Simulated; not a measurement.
Consider the substitution at a C–S bond: `CC(=N)SBO` + HCl → `CC(=N)Cl` + `OBS`.

Isolated molecules relaxed with PBE0-D4/def2-TZVP; ΔE leaves out vibrations. CCSD(T)/CBS adds triple-zeta CCSD(T) − MP2 to the extrapolated MP2 energy (def2 sets, frozen cores). This one scheme is used for every species. DFT in def2-TZVPP. B3LYP here is the variant with VWN-RPA as its local correlation; programs differ in this. Each species was taken in one conformer, which may not be the lowest.

```
             level  ΔE (kJ/mol)  difference from CCSD(T)/CBS
         r2SCAN-D4         -4.2                         -5.2
              PBE0         -6.1                         -7.1
             B3LYP        -10.4                        -11.4
    MP2/def2-TZVPP          1.2                          0.2
SCS-MP2/def2-TZVPP         -2.0                         -3.0
     HF/def2-QZVPP        -11.8                        -12.8
    MP2/def2-QZVPP          2.1                          1.1
SCS-MP2/def2-QZVPP         -1.1                         -2.1
      HF/CBS(def2)        -11.7                        -12.7
    CCSD/CBS(def2)         -1.0                         -2.0
       CCSD(T)/CBS          1.0                            0
```

Largest T1 diagnostic among the species: 0.014.

The D4 term adds +7.0 kJ/mol with B3LYP and +4.1 kJ/mol with PBE0; it sums over pairs of atoms, weighted by their polarisabilities, and B3LYP, whose exchange is more repulsive, gets the larger term. In def2-TZVPP, CCSD(T) changes the Hartree–Fock value by +12.2 kJ/mol (the triples alone add +1.9 kJ/mol) and MP2 changes it by +13.6 kJ/mol.

CCSD(T)/CBS has its own doubt, a few kJ/mol and more with outer-core shells, so smaller differences from it don't rank the levels.

Wall times of runs on species here (2 to 12 atoms): CCSD(T)/def2-QZVPP single point, 0.95 s on 2 threads; r2SCAN-D4/def2-TZVPP single point (4 runs), 0.6 to 6 s each on 2 to 4 threads; MP2/def2-QZVPP single point (3 runs), 4.2 to 35 s each on 2 to 4 threads; CCSD(T)/def2-TZVPP single point (4 runs), 0.25 s to 5.2 min each on 2 to 4 threads. They ran on Arm Neoverse V1 or Arm Neoverse V2 (where recorded). Some hosts were shared, so the times are rough. The program was a development build.
